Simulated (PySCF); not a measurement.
C3H7NSi.
Numbering: `[SiH3:1][NH:2][CH:3]1[CH:4]=[CH:5]1` (hydrogens: H6, H7, H8 on Si1; H9 on N2; H10 on C3; H11 on C4; H12 on C5)

Cartesian coordinates in Å at the GFN2-xTB level; atoms count from 1:
```xyz
12
C3H7NSi angstrom
Si     1.9328    0.3875   -0.4609
N      0.3054   -0.1432   -0.6121
C     -0.7646    0.3016    0.2272
C     -1.5013   -0.6443    1.1247
C     -2.1390   -0.2482    0.0556
H      1.8951    1.8501   -0.4909
H      2.6163   -0.0346    0.7736
H      2.6091   -0.1870   -1.6214
H      0.1321   -1.0659   -0.9828
H     -0.6099    1.3327    0.5279
H     -1.4735   -1.2505    1.9981
H     -3.0013   -0.2990   -0.5652
```

The calculation used TDDFT B3LYP/def2-SVPD, vertical, gas phase, core orbitals frozen in the response (PySCF).

Transition dipole moments from the ground state, in atomic units and in the frame of the coordinates above (overall signs are arbitrary), for the states with f of 0.002 or more among the lowest 7:

```csv
state,E (eV),μx,μy,μz
S1,4.578,-0.327,-0.010,0.073
S2,5.402,-0.107,0.058,-0.119
S3,6.182,0.230,-0.014,0.074
S4,6.346,0.331,0.035,0.132
S5,6.433,-0.271,-0.181,0.207
S6,6.633,0.401,-0.087,0.390
S7,6.700,-0.243,-0.234,-0.008
```

What oscillator strength does each state have?

f = (2/3) ΔE |μ|² with ΔE in hartree (27.2114 eV).

```csv
state,|μ|² (au),|μ| (D),f
S1,0.112,0.85,0.013
S2,0.029,0.43,0.004
S3,0.058,0.61,0.009
S4,0.128,0.91,0.020
S5,0.149,0.98,0.023
S6,0.320,1.44,0.052
S7,0.114,0.86,0.019
```

Which bond between heavy atoms lies closest to the direction of the S6 transition dipole?

C4–C5, at 17° from it; next Si1–N2 and C3–C5 at 47°.

What angle do the transition dipoles of S4 and S6 make?

|cos θ| = |μa·μb| / (|μa| |μb|) = 0.89, so θ ≈ 27° (taken between 0 and 90°, since the signs are arbitrary).

What peak molar absorption coefficient would the strongest computed level give as a lone Gaussian band 0.4 eV wide at half height?

ε(max) = 2.175×10⁸ f / FWHM, with the width in cm⁻¹. S6: 2.175×10⁸ × 0.0521 / 3226 ≈ 3500 L mol⁻¹ cm⁻¹.

One conformer stands for the species.

Cost: the TDDFT B3LYP/def2-SVPD run behind this (12 atoms in its input) took 16 s of wall time on one thread of Arm Neoverse V2, with a peak memory of 0.63 GiB. The host was shared with other jobs, which can slow a run.
